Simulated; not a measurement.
Charge is removed step by step from the 1s down level of At, starting from 1s(up 1, down 1) 2s2 2p6 3s2 3p6 3d10 4s2 4p6 4d10 4f14 5s2 5p6 5d10 6s2 6p5. All-electron calculation, scalar-relativistic Kohn-Sham, r2SCAN, spin-polarised, spherical densities, finite nucleus; open shells are filled with parallel spins first (spin-orbit coupling, left out, can overturn this in heavy ions); meta-GGA in the generalised Kohn-Sham scheme; Fermi nuclear charge, rms radius 5.5391 fm. Program: a radial shooting solver on a logarithmic mesh with Libxc functionals.

| removed (e) | E - E(0) (eV) | eigenvalue (eV) | E minus straight line (eV) |
|---|---|---|---|
| 0 | 0.000 | -95972 | 0.000 |
| 0.125 | 11992.0 | -96115 | -56.271 |
| 0.25 | 24002 | -96254 | -94.641 |
| 0.375 | 36029 | -96387 | -115.710 |
| 0.5 | 48073 | -96513 | -120.251 |
| 0.625 | 60132 | -96630 | -109.122 |
| 0.75 | 72206 | -96728 | -83.390 |
| 0.875 | 84292 | -96802 | -45.750 |
| 1 | 96386 | -96842 | 0.000 |

Removing the whole electron costs 96386 eV by Delta-SCF, against 95972 eV from minus the eigenvalue at the starting occupation. Slater's transition state (half an electron removed) gives 96513 eV. Integrating minus the eigenvalue over the occupation (Janak's theorem) gives 96481 eV. In this scalar-relativistic scheme the density is built from large components alone, so the theorem holds only approximately. The mean slope of the eigenvalue, de/dn, is 870 eV per electron.

Cost: 9 timed runs behind this took 0.31 to 0.36 s of wall time each (median 0.32 s), on one thread (processor not recorded).
